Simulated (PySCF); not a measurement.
## At: ionisation energy

At [Xe] 4f14 5d10 6s2 6p5 (2P) → At⁺ [Xe] 4f14 5d10 6s2 6p4 (3P), as a difference of total energies. Calculation: PySCF 2.14, in aug-cc-pVQZ-PP with ECP60MDF; scalar relativity through the core potential. Correlated levels: valence: 5s2 5p6 5d10 frozen. The calculations carry no spin-orbit coupling.

| method | ionisation energy (eV) |
| --- | --- |
| UHF | 8.973 |
| LDA | 10.260 |
| PBE | 9.949 |
| PBE0 | 9.960 |
| r2SCAN | 9.925 |
| B3LYP | 10.082 |
| TPSS | 9.948 |
| BP86 | 10.112 |
| r2SCANh | 9.935 |
| MP2 (valence) | 9.790 |
| SCS-MP2 (valence) | 9.812 |

Question: How much does correlation contribute at MP2 (valence)?

Answer: 9.790 − (8.973) = 0.817 eV, measured against UHF.

Spin-orbit coupling is strong in these open shells (close to jj coupling). The scalar numbers leave it out and a first-order estimate fails, so it can dominate the gap to the real levels.

Errors of the correlated levels include the incompleteness of this basis and the frozen core.

For comparison: 9.318 eV (measured; NIST Atomic Spectra Database, ionization energies).
